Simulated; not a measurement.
# Nudged elastic band run: H₆O₂Si₂

Input file:

```yaml
crystal:
  periodic: [false, false, false]
  atoms:
    - { symbol: Si, position_ang: [0.307804, -0.062929, -0.155674] }
    - { symbol: Si, position_ang: [0.903317, 0.02831, 2.124617] }
    - { symbol: H, position_ang: [-0.31574, -0.111704, 2.979442] }
    - { symbol: H, position_ang: [1.83382, -1.074136, 2.496682] }
    - { symbol: H, position_ang: [1.543178, 1.327333, 2.475008] }
    - { symbol: H, position_ang: [1.455606, 0.093634, -1.072836] }
    - { symbol: O, position_ang: [-0.701797, 1.211348, -0.527765] }
    - { symbol: H, position_ang: [-1.426576, 1.40009, 0.084868] }
    - { symbol: O, position_ang: [-0.31736, -1.565497, -0.520288] }
    - { symbol: H, position_ang: [-0.962249, -1.94285, 0.094547] }
basis:
  gaussian: { orbitals: "6-31G*" }
hamiltonian:
  xc: b3lyp
neb:
  order_check: false
  images: 5
  f_tol: 0.05
  max_iterations: 60
  final_atoms:
    - { symbol: Si, position_ang: [-1.40708576, 0.07952836, -1.7210292] }
    - { symbol: Si, position_ang: [1.53371371, -0.45761991, 2.39184666] }
    - { symbol: H, position_ang: [0.12769719, -0.50884835, 2.86474985] }
    - { symbol: H, position_ang: [2.44573155, -0.66130034, 3.54971959] }
    - { symbol: H, position_ang: [1.82035447, 0.85961302, 1.77140768] }
    - { symbol: H, position_ang: [1.77485995, -1.54480173, 1.40568026] }
    - { symbol: O, position_ang: [-2.03999443, 1.44870891, -1.02464746] }
    - { symbol: H, position_ang: [-1.70813542, 1.66672278, -0.13567595] }
    - { symbol: O, position_ang: [-0.36798234, -0.38545963, -0.47651942] }
    - { symbol: H, position_ang: [0.14084409, -1.1929441, -0.64693101] }
  initial_path:
    images:
      - { positions_ang: [[0.307804, -0.062929, -0.155674], [0.903317, 0.02831, 2.124617], [-0.31574, -0.111704, 2.979442], [1.83382, -1.074136, 2.496682], [1.543178, 1.327333, 2.475008], [1.455606, 0.093634, -1.072836], [-0.701797, 1.211348, -0.527765], [-1.426576, 1.40009, 0.084868], [-0.31736, -1.565497, -0.520288], [-0.962249, -1.94285, 0.094547]] }
      - { positions_ang: [[0.20661807, -0.03684725, -0.10369577], [1.0361129, 0.01276808, 2.09731494], [-0.2147577, -0.22293186, 2.82399626], [1.99441221, -1.03479669, 2.50315192], [1.5599724, 1.32329483, 2.50349659], [1.52459692, 0.07128331, -0.69014209], [-0.73263282, 1.27150427, -0.53002399], [-1.53402957, 1.31957245, -0.19932603], [-0.46925041, -1.49342243, -0.54458931], [-1.051039, -1.90682573, 0.11841848]] }
      - { positions_ang: [[0.10543214, -0.01076549, -0.05171753], [1.16890879, -0.00277385, 2.07001288], [-0.1137754, -0.33415972, 2.66855052], [2.15500443, -0.99545737, 2.50962185], [1.57676681, 1.31925666, 2.53198517], [1.59358784, 0.04893263, -0.30744819], [-0.76346865, 1.33166054, -0.53228299], [-1.64148314, 1.2390549, -0.48352006], [-0.62114082, -1.42134785, -0.56889062], [-1.139829, -1.87080146, 0.14228996]] }
      - { positions_ang: [[0.00424621, 0.01531626, 0.0002607], [1.30170469, -0.01831577, 2.04271082], [-0.0127931, -0.44538757, 2.51310478], [2.31559664, -0.95611806, 2.51609177], [1.59356121, 1.31521849, 2.56047376], [1.66257875, 0.02658194, 0.07524572], [-0.79430447, 1.39181681, -0.53454198], [-1.7489367, 1.15853735, -0.76771409], [-0.77303123, -1.34927328, -0.59319193], [-1.22861901, -1.83477718, 0.16616144]] }
      - { positions_ang: [[-0.46619778, 0.0367203, -0.5735026], [1.37904103, -0.16475049, 2.15908943], [0.034037, -0.46654116, 2.6303198], [2.35897494, -0.85784548, 2.86063438], [1.66915896, 1.16335, 2.29745173], [1.70000582, -0.49721261, 0.5187239], [-1.20953446, 1.41078084, -0.69791047], [-1.73533627, 1.32793249, -0.55703471], [-0.63801493, -1.02800206, -0.55430109], [-0.77213131, -1.62083282, -0.10486937]] }
      - { positions_ang: [[-0.93664177, 0.05812433, -1.1472659], [1.45637737, -0.3111852, 2.27546804], [0.08086709, -0.48769475, 2.74753483], [2.40235324, -0.75957291, 3.20517698], [1.74475671, 1.01148151, 2.03442971], [1.73743288, -1.02100717, 0.96220208], [-1.62476444, 1.42974488, -0.86127896], [-1.72173585, 1.49732764, -0.34635533], [-0.50299863, -0.70673085, -0.51541026], [-0.31564361, -1.40688846, -0.37590019]] }
      - { positions_ang: [[-1.40708576, 0.07952836, -1.7210292], [1.53371371, -0.45761991, 2.39184666], [0.12769719, -0.50884835, 2.86474985], [2.44573155, -0.66130034, 3.54971959], [1.82035447, 0.85961302, 1.77140768], [1.77485995, -1.54480173, 1.40568026], [-2.03999443, 1.44870891, -1.02464746], [-1.70813542, 1.66672278, -0.13567595], [-0.36798234, -0.38545963, -0.47651942], [0.14084409, -1.1929441, -0.64693101]] }
```

Run as:

```bash
$ dft run input.yaml --threads 1 --pin off --max-ram 2048MiB --backend cpu --events-out ev --progress --plain --runs-dir out
```

Output, in part (warnings, iteration lines):

```
NEB end point (image 0): max|allowed force component| = 2.771e-2 eV/Å (the criterion of neb.relax_end_points is 1.000e-2)
NEB end point (image 6): max|allowed force component| = 1.675e-2 eV/Å (the criterion of neb.relax_end_points is 1.000e-2)
NEB iter   1: max|band force component| = 1.270e2 eV/Å  barrier→ = 38.9852 eV  barrier← = 38.0669 eV  Δτ_max = 0.1973 Å  (176 SCF iters)
NEB iter   2: max|band force component| = 7.092e1 eV/Å  barrier→ = 19.9979 eV  barrier← = 19.0796 eV  Δτ_max = 0.1980 Å  (149 SCF iters)
NEB iter   3: max|band force component| = 2.858e1 eV/Å  barrier→ = 8.8795 eV  barrier← = 7.9612 eV  Δτ_max = 0.1998 Å  (156 SCF iters)
NEB iter   4: max|band force component| = 1.398e1 eV/Å  barrier→ = 4.9176 eV  barrier← = 3.9993 eV  Δτ_max = 0.1968 Å  (156 SCF iters)
NEB iter   5: max|band force component| = 7.377e0 eV/Å  barrier→ = 3.0856 eV  barrier← = 2.1673 eV  Δτ_max = 0.2000 Å  (144 SCF iters)
NEB iter   6: max|band force component| = 3.884e0 eV/Å  barrier→ = 2.9945 eV  barrier← = 2.0763 eV  Δτ_max = 0.2000 Å  (141 SCF iters)
NEB iter   7: max|band force component| = 2.846e0 eV/Å  barrier→ = 3.7411 eV  barrier← = 2.8229 eV  Δτ_max = 0.2000 Å  (153 SCF iters)
NEB iter   8: max|band force component| = 3.290e0 eV/Å  barrier→ = 4.1089 eV  barrier← = 3.1906 eV  Δτ_max = 0.1005 Å  (143 SCF iters)
NEB iter   9: max|band force component| = 3.445e0 eV/Å  barrier→ = 3.8882 eV  barrier← = 2.9699 eV  Δτ_max = 0.0506 Å  (140 SCF iters)
NEB iter  10: max|band force component| = 2.322e0 eV/Å  barrier→ = 3.7230 eV  barrier← = 2.8047 eV  Δτ_max = 0.1024 Å  (139 SCF iters)
NEB iter  11: max|band force component| = 1.202e0 eV/Å  barrier→ = 3.4794 eV  barrier← = 2.5612 eV  Δτ_max = 0.2000 Å  (143 SCF iters)
NEB iter  12: max|band force component| = 1.052e0 eV/Å  barrier→ = 3.0786 eV  barrier← = 2.1603 eV  Δτ_max = 0.2000 Å  (143 SCF iters)
NEB iter  13: max|band force component| = 1.463e0 eV/Å  barrier→ = 2.5663 eV  barrier← = 1.6481 eV  Δτ_max = 0.1003 Å  (142 SCF iters)
NEB iter  14: max|band force component| = 1.650e0 eV/Å  barrier→ = 2.2095 eV  barrier← = 1.2913 eV  Δτ_max = 0.1000 Å  (140 SCF iters)
NEB iter  15: max|band force component| = 1.279e0 eV/Å  barrier→ = 1.9132 eV  barrier← = 0.9949 eV  Δτ_max = 0.2000 Å  (141 SCF iters)
NEB iter  16: max|band force component| = 1.321e0 eV/Å  barrier→ = 1.4294 eV  barrier← = 0.5111 eV  Δτ_max = 0.1001 Å  (142 SCF iters)
NEB iter  17: max|band force component| = 2.625e0 eV/Å  barrier→ = 1.2662 eV  barrier← = 0.3480 eV  CI = image 1  Δτ_max = 0.2000 Å  (138 SCF iters)
NEB iter  18: max|band force component| = 9.636e-1 eV/Å  barrier→ = 1.4087 eV  barrier← = 0.4904 eV  CI = image 2  Δτ_max = 0.2000 Å  (136 SCF iters)
NEB iter  19: max|band force component| = 1.788e0 eV/Å  barrier→ = 1.7211 eV  barrier← = 0.8028 eV  CI = image 2  Δτ_max = 0.1004 Å  (142 SCF iters)
NEB iter  20: max|band force component| = 1.831e0 eV/Å  barrier→ = 1.9512 eV  barrier← = 1.0329 eV  CI = image 2  Δτ_max = 0.1865 Å  (139 SCF iters)
NEB iter  21: max|band force component| = 3.090e0 eV/Å  barrier→ = 2.7593 eV  barrier← = 1.8411 eV  CI = image 2  Δτ_max = 0.2000 Å  (138 SCF iters)
NEB iter  22: max|band force component| = 1.729e0 eV/Å  barrier→ = 2.8647 eV  barrier← = 1.9465 eV  CI = image 2  Δτ_max = 0.1987 Å  (139 SCF iters)
NEB iter  23: max|band force component| = 1.558e0 eV/Å  barrier→ = 2.9817 eV  barrier← = 2.0635 eV  CI = image 2  Δτ_max = 0.1977 Å  (141 SCF iters)
NEB iter  24: max|band force component| = 1.471e0 eV/Å  barrier→ = 2.9851 eV  barrier← = 2.0669 eV  CI = image 2  Δτ_max = 0.1971 Å  (141 SCF iters)
NEB iter  25: max|band force component| = 1.786e0 eV/Å  barrier→ = 2.5835 eV  barrier← = 1.6653 eV  CI = image 2  Δτ_max = 0.1956 Å  (140 SCF iters)
NEB iter  26: max|band force component| = 1.662e0 eV/Å  barrier→ = 2.2825 eV  barrier← = 1.3642 eV  CI = image 2  Δτ_max = 0.1964 Å  (137 SCF iters)
NEB iter  27: max|band force component| = 1.529e0 eV/Å  barrier→ = 1.9128 eV  barrier← = 0.9946 eV  CI = image 2  Δτ_max = 0.1974 Å  (142 SCF iters)
NEB iter  28: max|band force component| = 3.381e0 eV/Å  barrier→ = 1.8418 eV  barrier← = 0.9236 eV  CI = image 1  Δτ_max = 0.1962 Å  (139 SCF iters)
NEB iter  29: max|band force component| = 2.958e0 eV/Å  barrier→ = 1.7022 eV  barrier← = 0.7839 eV  CI = image 1  Δτ_max = 0.2000 Å  (139 SCF iters)
NEB iter  30: max|band force component| = 2.683e0 eV/Å  barrier→ = 2.1473 eV  barrier← = 1.2291 eV  CI = image 1  Δτ_max = 0.1996 Å  (140 SCF iters)
NEB iter  31: max|band force component| = 4.870e0 eV/Å  barrier→ = 2.5625 eV  barrier← = 1.6443 eV  CI = image 1  Δτ_max = 0.0994 Å  (146 SCF iters)
NEB iter  32: max|band force component| = 3.164e0 eV/Å  barrier→ = 2.5449 eV  barrier← = 1.6266 eV  CI = image 1  Δτ_max = 0.1993 Å  (140 SCF iters)
NEB iter  33: max|band force component| = 2.434e0 eV/Å  barrier→ = 2.8630 eV  barrier← = 1.9448 eV  CI = image 1  Δτ_max = 0.1974 Å  (140 SCF iters)
NEB iter  34: max|band force component| = 1.556e0 eV/Å  barrier→ = 3.8061 eV  barrier← = 2.8879 eV  CI = image 1  Δτ_max = 0.2000 Å  (147 SCF iters)
NEB iter  35: max|band force component| = 1.678e0 eV/Å  barrier→ = 3.5542 eV  barrier← = 2.6360 eV  CI = image 1  Δτ_max = 0.2000 Å  (148 SCF iters)
NEB iter  36: max|band force component| = 8.949e-1 eV/Å  barrier→ = 3.2388 eV  barrier← = 2.3206 eV  CI = image 1  Δτ_max = 0.1991 Å  (140 SCF iters)
NEB iter  37: max|band force component| = 5.232e-1 eV/Å  barrier→ = 3.1214 eV  barrier← = 2.2032 eV  CI = image 1  Δτ_max = 0.1998 Å  (138 SCF iters)
NEB iter  38: max|band force component| = 3.861e-1 eV/Å  barrier→ = 3.0629 eV  barrier← = 2.1446 eV  CI = image 1  Δτ_max = 0.1009 Å  (140 SCF iters)
NEB iter  39: max|band force component| = 4.401e-1 eV/Å  barrier→ = 3.0421 eV  barrier← = 2.1239 eV  CI = image 1  Δτ_max = 0.0996 Å  (140 SCF iters)
NEB iter  40: max|band force component| = 2.888e-1 eV/Å  barrier→ = 3.0225 eV  barrier← = 2.1042 eV  CI = image 1  Δτ_max = 0.1488 Å  (141 SCF iters)
NEB iter  41: max|band force component| = 2.069e-1 eV/Å  barrier→ = 3.0164 eV  barrier← = 2.0981 eV  CI = image 1  Δτ_max = 0.2000 Å  (143 SCF iters)
NEB iter  42: max|band force component| = 1.949e-1 eV/Å  barrier→ = 3.0175 eV  barrier← = 2.0992 eV  CI = image 1  Δτ_max = 0.1854 Å  (141 SCF iters)
NEB iter  43: max|band force component| = 2.000e-1 eV/Å  barrier→ = 3.0169 eV  barrier← = 2.0987 eV  CI = image 1  Δτ_max = 0.2000 Å  (139 SCF iters)
NEB iter  44: max|band force component| = 2.941e-1 eV/Å  barrier→ = 3.0179 eV  barrier← = 2.0996 eV  CI = image 1  Δτ_max = 0.1006 Å  (141 SCF iters)
NEB iter  45: max|band force component| = 2.445e-1 eV/Å  barrier→ = 3.0223 eV  barrier← = 2.1041 eV  CI = image 1  Δτ_max = 0.0496 Å  (144 SCF iters)
NEB iter  46: max|band force component| = 2.945e-1 eV/Å  barrier→ = 3.0154 eV  barrier← = 2.0971 eV  CI = image 1  Δτ_max = 0.0996 Å  (139 SCF iters)
NEB iter  47: max|band force component| = 5.893e-1 eV/Å  barrier→ = 3.0158 eV  barrier← = 2.0976 eV  CI = image 1  Δτ_max = 0.1001 Å  (136 SCF iters)
NEB iter  48: max|band force component| = 9.198e-1 eV/Å  barrier→ = 3.0159 eV  barrier← = 2.0977 eV  CI = image 1  Δτ_max = 0.1968 Å  (135 SCF iters)
NEB iter  49: max|band force component| = 1.777e0 eV/Å  barrier→ = 3.0147 eV  barrier← = 2.0965 eV  CI = image 1  Δτ_max = 0.1995 Å  (149 SCF iters)
NEB iter  50: max|band force component| = 2.311e0 eV/Å  barrier→ = 3.0147 eV  barrier← = 2.0964 eV  CI = image 1  Δτ_max = 0.1983 Å  (139 SCF iters)
NEB iter  51: max|band force component| = 1.248e0 eV/Å  barrier→ = 3.0146 eV  barrier← = 2.0964 eV  CI = image 1  Δτ_max = 0.1976 Å  (135 SCF iters)
NEB iter  52: max|band force component| = 9.058e-1 eV/Å  barrier→ = 3.0146 eV  barrier← = 2.0964 eV  CI = image 1  Δτ_max = 0.1984 Å  (127 SCF iters)
NEB iter  53: max|band force component| = 1.165e0 eV/Å  barrier→ = 3.0146 eV  barrier← = 2.0964 eV  CI = image 1  Δτ_max = 0.1822 Å  (132 SCF iters)
NEB iter  54: max|band force component| = 1.103e0 eV/Å  barrier→ = 3.0146 eV  barrier← = 2.0964 eV  CI = image 1  Δτ_max = 0.1953 Å  (131 SCF iters)
NEB iter  55: max|band force component| = 8.331e-1 eV/Å  barrier→ = 3.0146 eV  barrier← = 2.0964 eV  CI = image 1  Δτ_max = 0.1893 Å  (126 SCF iters)
NEB iter  56: max|band force component| = 6.565e-1 eV/Å  barrier→ = 3.0146 eV  barrier← = 2.0964 eV  CI = image 1  Δτ_max = 0.1943 Å  (133 SCF iters)
NEB iter  57: max|band force component| = 2.942e-1 eV/Å  barrier→ = 3.0146 eV  barrier← = 2.0964 eV  CI = image 1  Δτ_max = 0.2000 Å  (131 SCF iters)
NEB iter  58: max|band force component| = 1.871e-1 eV/Å  barrier→ = 3.0146 eV  barrier← = 2.0964 eV  CI = image 1  Δτ_max = 0.2000 Å  (127 SCF iters)
NEB iter  59: max|band force component| = 1.971e-1 eV/Å  barrier→ = 3.0146 eV  barrier← = 2.0964 eV  CI = image 1  Δτ_max = 0.1003 Å  (128 SCF iters)
NEB iter  60: max|band force component| = 2.598e-1 eV/Å  barrier→ = 3.0146 eV  barrier← = 2.0964 eV  CI = image 1  Δτ_max = 0.1002 Å  (126 SCF iters)
Error: NEB band did not converge after 60 iterations: max|band force component| = 2.60e-1 eV/Å (threshold 5.0e-2); raise `neb.max_iterations` in a new run, which can start from the last band evaluated (`neb.initial_path`, with `crystal.atoms` and `neb.final_atoms` set to its first and last images), …
```

It did not converge within its limit. The band didn't meet its force threshold, so its energies are provisional: the largest band force was still 0.26 eV/Å, and over the last iterations the top stayed at 3.01 eV. Neighbouring images lie up to 2.6 Å apart, so the band is torn or far too coarse. The orbitals stay closed-shell, which can raise the energy where a bond breaks towards radicals; this wasn't checked here.

Final band (atoms are numbered from 1 in the order of the input):

| image | path coordinate (Å) | energy (kcal/mol) | Si1–Si2 (Å) | Si1–H6 (Å) | Si2–H6 (Å) |
| --- | --- | --- | --- | --- | --- |
| 0 | 0.00 | 0.0 | 2.36 | 1.48 | 3.25 |
| 1 | 1.30 | 69.5 | 2.75 | 1.49 | 2.18 |
| 2 | 3.85 | 24.1 | 4.48 | 3.95 | 1.48 |
| 3 | 6.41 | 23.4 | 4.39 | 3.87 | 1.49 |
| 4 | 8.87 | 24.3 | 4.66 | 4.13 | 1.48 |
| 5 | 11.34 | 21.0 | 4.65 | 4.63 | 1.48 |
| 6 | 13.81 | 21.2 | 5.08 | 4.75 | 1.49 |

The run took 19 min on 1 thread of Arm Neoverse V1 (shared host), peak memory 0.16 GiB.
